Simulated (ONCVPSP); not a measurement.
**PBE ONCV dataset for In, fully relativistic all-electron reference.**

| Property | Result |
| --- | --- |
| Element | In |
| Generator | ONCVPSP 4.0.1 |
| Type | optimised norm-conserving Vanderbilt (ONCV) |
| Functional | PBE |
| Relativity | fully relativistic |
| Frozen core | [Kr] 4d10 |
| Valence charge | 3 |
| Reference configuration | 5s2 5p1 |
| Partial waves | 5s: rc 1.75 bohr, ncon 4, nbas 8, qcut 3.4 1/bohr, 1 projector; 5p: rc 2.60 bohr, ncon 5, nbas 10, qcut 3.8 1/bohr, 1 projector |
| Local potential | polynomial inside 1.45 bohr (lpopt 5, dvloc0 0 Ha) |
| Core correction | none |

Open shells are filled in proportion to 2j + 1.

Problem. Does the generator finish with these settings?

Solution. Yes, a potential is produced and its reference levels are reproduced.

Problem. Estimate the cutoffs (Ha) at which the residual kinetic energy of the hardest occupied pseudo-wave falls to 1 and 0.1 mHa per electron.

Solution. 15 Ha and 54 Ha.

Problem. What does a ghost test show?

Solution. Ghosts flagged at negative energy: s at -81.4 eV; GHOST(+) flagged for p3/2 at 1.49 eV, p1/2 at 7.4 eV. A true bound ghost makes a file unfit for plane-wave use.

Problem. Which valence shell sets the plane-wave cutoff?

Solution. 5s: 15 Ha for 1 mHa per electron, against 5 Ha for 5p.

Its largest configuration-test error is +22 meV (5s2 5p0). 2 of 4 tests not solved or not reliable.

Cost: the ONCVPSP run behind this took 4.1 s of wall time on one thread (processor not recorded).
